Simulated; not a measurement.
Calculated with an electronic-structure code (gas phase, PBE0-D4/def2-TZVP geometries, no zero-point term in ΔE). CCSD(T)/CBS adds triple-zeta CCSD(T) − MP2 to the extrapolated MP2 energy (def2 sets, frozen cores). DFT in def2-TZVPP. B3LYP here is the variant with VWN-RPA as its local correlation; programs differ in this. For Ge outer-core shells are correlated without core-valence functions, which leaves a few kJ/mol of doubt a bond. Scalar relativity is left out up to krypton. One conformer a species, not always the lowest.

Reaction (formal exchange of groups at a Ge–S bond): `NC[S][GeH3]` + `C=C(C)F` → `C/C(F)=[CH]/[GeH3]` + `NCS`

```csv
level,ΔE (kJ/mol),difference from CCSD(T)/CBS
revPBE-D4,65.4,4.2
BLYP-D4,64.6,3.4
r2SCAN-D4,65.0,3.8
B97M-V,66.5,5.3
B3LYP-D4,65.1,3.9
CAM-B3LYP-D4,61.5,0.3
ωB97M-V,63.2,2.0
B2PLYP,61.5,0.3
PBE,62.6,1.4
PBE0,63.7,2.5
r2SCAN0,65.3,4.1
LC-ωPBE,59.6,-1.6
CCSD(T)/def2-SVP,60.5,-0.7
SCS-MP2/def2-TZVPP,60.1,-1.1
HF/def2-QZVPP,62.7,1.5
SCS-MP2/def2-QZVPP,61.0,-0.2
CCSD(T)/CBS,61.2,0
```

Largest T1 diagnostic among the species: 0.012.

The D4 term adds +3.8 kJ/mol with B3LYP and +1.9 kJ/mol with PBE0; it sums over pairs of atoms, weighted by their polarisabilities, and B3LYP, whose exchange is more repulsive, gets the larger term. From BLYP to BHLYP (50 % exact exchange), in def2-TZVPP and without D4, ΔE moves by +3.1 kJ/mol.

CCSD(T)/CBS has its own doubt, a few kJ/mol and more with outer-core shells, so smaller differences from it don't rank the levels.

Wall-clock times of runs on species here (8 to 12 atoms): revPBE-D4/def2-TZVPP single point (4 runs), 1.1 to 2.5 s each; CAM-B3LYP-D4/def2-TZVPP single point (4 runs), 1.6 to 4.6 s each; B97M-V/def2-TZVPP single point (4 runs), 4.1 to 12 s each; PBE0-D4/def2-TZVP vibrational analysis (4 runs), 53 s to 3.8 min each. They ran on 2 to 4 threads of various Arm Neoverse and Intel Xeon processors. The hosts were shared, so the times are rough. The program was a development build.
